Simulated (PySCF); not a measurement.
A species of formula CH9ClSi3 has this rotational fingerprint, computed with PySCF 2.14.0, PBE0-D3(BJ)/def2-SVP geometry optimisation, gas phase:

| Item | Value |
| --- | --- |
| Rotational constants | A = 2253, B = 1062, C = 770.1 MHz |
| Dipole components | \|μa\| = 1.04 D, \|μb\| = 0.85 D, \|μc\| = 0.29 D |
| Inertial defect | -44.12 u·Å² |
| κ | -0.61 |

Question: Which candidate fits, each taken in the one conformer that was computed?
A. `[SiH3]C([SiH3])([SiH3])Cl`
B. `[CH3:1][SiH2:2][SiH2:3][SiH2:4][Cl:5]` with C1–Si2–Si3–Si4 41°, Si2–Si3–Si4–Cl5 44°
C. `[CH3:1][SiH2:2][Si@H:3]([SiH3:4])[Cl:5]` with C1–Si2–Si3–Si4 -59°
D. `[SiH3:1][SiH:2]([SiH3:3])[CH2:4][Cl:5]` with Si1–Si2–C4–Cl5 52°
E. `[SiH3:1][CH:2]([SiH3:3])[SiH2:4][Cl:5]` with Si1–C2–Si4–Cl5 38°

Answer: D. It is [SiH3][SiH]([SiH3])CCl, an asymmetric top, point group C1. The candidates at the same level (rigid rotor, commonest isotopes):

```json
{"SMILES": "C[SiH2][Si@H]([SiH3])Cl", "A (MHz)": "1943", "B (MHz)": "1223", "C (MHz)": "812.1", "μa (D)": "1.98", "μb (D)": "1.17", "μc (D)": "0.48", "Δ (u·Å²)": "-51.12", "point group": "C1", "rotor": "asymmetric top"}
{"SMILES": "[SiH3]C([SiH3])[SiH2]Cl", "A (MHz)": "2777", "B (MHz)": "1137", "C (MHz)": "845.7", "μa (D)": "1.25", "μb (D)": "0.51", "μc (D)": "0.67", "Δ (u·Å²)": "-29.09", "point group": "C1", "rotor": "asymmetric top"}
{"SMILES": "[SiH3][SiH]([SiH3])CCl", "A (MHz)": "2253", "B (MHz)": "1062", "C (MHz)": "770.1", "μa (D)": "1.04", "μb (D)": "0.85", "μc (D)": "0.29", "Δ (u·Å²)": "-44.12", "point group": "C1", "rotor": "asymmetric top"}
{"SMILES": "C[SiH2][SiH2][SiH2]Cl", "A (MHz)": "2240", "B (MHz)": "1174", "C (MHz)": "926.6", "μa (D)": "0.70", "μb (D)": "0.58", "μc (D)": "1.09", "Δ (u·Å²)": "-110.70", "point group": "C1", "rotor": "asymmetric top"}
{"SMILES": "[SiH3]C([SiH3])([SiH3])Cl", "A (MHz)": "1583", "B (MHz)": "1579", "C (MHz)": "1505", "μa (D)": "0.00", "μb (D)": "0.00", "μc (D)": "0.96", "Δ (u·Å²)": "-303.31", "point group": "C3v", "rotor": "oblate symmetric top"}
```

`[SiH3]C([SiH3])[SiH2]Cl` has A 23 % too high; `[SiH3]C([SiH3])([SiH3])Cl` has C 95 % too high; `C[SiH2][Si@H]([SiH3])Cl` has B 15 % too high; `C[SiH2][SiH2][SiH2]Cl` has C 20 % too high. No structure here is proved a minimum.

Cost: 5 timed runs behind this (PBE0-D3(BJ)/def2-SVP geometry optimisation; inputs of 14 atoms) took 33 s to 5.1 min of wall time each (median 76 s), on one thread of Arm Neoverse N1 or Arm Neoverse V2. The hosts were shared with other jobs, which can slow a run.
